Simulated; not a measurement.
A set of 12 reactions (group exchange), with CCSD(T)/CBS values in kJ/mol:

```tsv
reaction	ΔE
`[CH3][Al]([CH3])[TeH]` + `BN[SiH3]` → `BN[SiH2]C` + `[CH3][AlH][TeH]`	0.0
`CC(F)(F)[SeH]` + `N=CCl` → `N=C(Cl)[SeH]` + `CC(F)F`	-17.7
`C[SiH2]C=N` + `BCl` → `C[SiH2]BCl` + `C=N`	7.5
`[CH3][Al]([CH3])[AlH][Cl]` + `O[SiH3]` → `O[SiH2][AlH][Cl]` + `[CH3][AlH][CH3]`	12.6
`CC(C)c1cccc(O)c1` + `CC(=O)O` → `CC(C)CC(=O)O` + `Oc1ccccc1`	8.3
`[SiH3][O][Zn][Cl]` + `CCCCBr` → `[SiH3]CCBr` + `CC[O][Zn][Cl]`	171.0
`N[SiH2][SiH](F)[SiH3]` + `O=[CH][GeH3]` → `O=[CH][GeH2][SiH3]` + `N[SiH2][SiH2]F`	-22.9
`BC1(O)CC1` + `[AlH3]` → `B[C]1([AlH2])CC1` + H₂O	-92.2
`[AlH2][SiH2][SiH2]Cl` + `NC1(F)C=C1` → `[NH2][AlH][SiH2][SiH2]Cl` + `FC1C=C1`	-130.9
`C=C1SC1C` + `C[CH2][MgH]` → `C[CH](C)[MgH]` + `C=C1CS1`	26.3
`COBC=O` + `N=C(O)Br` → `COBO` + `N=C(Br)C=O`	-185.7
`C#C[SiH3]` + `CBN` → `CB(N)[SiH3]` + `C#C`	52.9
```

Isolated molecules relaxed with PBE0-D4/def2-TZVP; ΔE leaves out vibrations. CCSD(T)/CBS is the MP2 limit (def2-TZVPP, def2-QZVPP) plus CCSD(T) − MP2 in def2-TZVPP, frozen cores. This one scheme is used for every species. Functionals use def2-TZVPP. B3LYP here is the variant with VWN-RPA as its local correlation; programs differ in this. def2 core potentials past Kr. For Br, Ge, Mg, Se, Te outer-core shells are correlated without core-valence functions, which leaves a few kJ/mol of doubt a bond. Scalar relativity is left out up to krypton. One conformer a species, not always the lowest. Close contacts that the SMILES don't draw, and that count in the energies: Cl···Al 2.53 Å in `[AlH2][SiH2][SiH2]Cl`.

Question: Give the mean, mean absolute and largest difference (level minus CCSD(T)/CBS, kJ/mol) for: PBE-D4, PBE0-D4, B3LYP-D4, ωB97X-V, B2PLYP, PBE0, B3LYP, HF/def2-TZVPP, MP2/def2-TZVPP, CCSD(T)/def2-TZVPP, MP2/def2-QZVPP, SCS-MP2/def2-QZVPP, MP2/CBS(def2), CCSD/CBS(def2). (An estimate is asked.)

Answer: Computed: 
| level | mean | mean absolute | largest |
| --- | --- | --- | --- |
| PBE-D4 | 0.1 | 9.4 | -27.3 |
| PBE0-D4 | 0.6 | 6.6 | 15.3 |
| B3LYP-D4 | -0.2 | 3.6 | -12.1 |
| ωB97X-V | 1.8 | 4.8 | 14.7 |
| B2PLYP | 0.3 | 3.1 | 8.9 |
| PBE0 | 0.7 | 6.3 | 18.1 |
| B3LYP | 0.1 | 4.6 | 14.9 |
| HF/def2-TZVPP | 1.5 | 5.6 | 16.5 |
| MP2/def2-TZVPP | 0.5 | 3.8 | 7.2 |
| CCSD(T)/def2-TZVPP | 0.7 | 1.4 | 6.4 |
| MP2/def2-QZVPP | 0.2 | 4.4 | 7.4 |
| SCS-MP2/def2-QZVPP | 0.7 | 3.6 | 9.4 |
| MP2/CBS(def2) | -0.1 | 4.7 | -7.6 |
| CCSD/CBS(def2) | -0.2 | 1.4 | -3.2 |

The largest T1 diagnostic in the set is 0.015, for `COBC=O` (customary mark 0.02).

CCSD(T)/CBS is a level of theory with its own doubt, and the functionals carry their triple-zeta basis error, so these figures describe this set and don't rank the functionals.

Wall times of runs on species here (3 to 22 atoms): PBE-D4/def2-TZVPP single point (48 runs), 0.25 to 15 s each on 2 to 4 threads, plus one NVIDIA H100 GPU for 4 of the runs; CCSD(T)/def2-QZVPP single point (7 runs), 1.4 to 21 s each on 2 threads, plus one NVIDIA H100 GPU for 2 of the runs; MP2/def2-QZVPP single point (38 runs), 4.3 to 58 s each on 2 to 4 threads, plus one NVIDIA H100 GPU for 4 of the runs; PBE0-D4/def2-TZVP vibrational analysis (40 runs), 0.8 s to 5.2 min each on 2 to 4 threads, plus one NVIDIA H100 GPU for 2 of the runs. They ran on various AMD EPYC, Arm Neoverse and Intel Xeon processors (where recorded). Some hosts and some GPUs were shared, so the times are rough. The program was a development build.
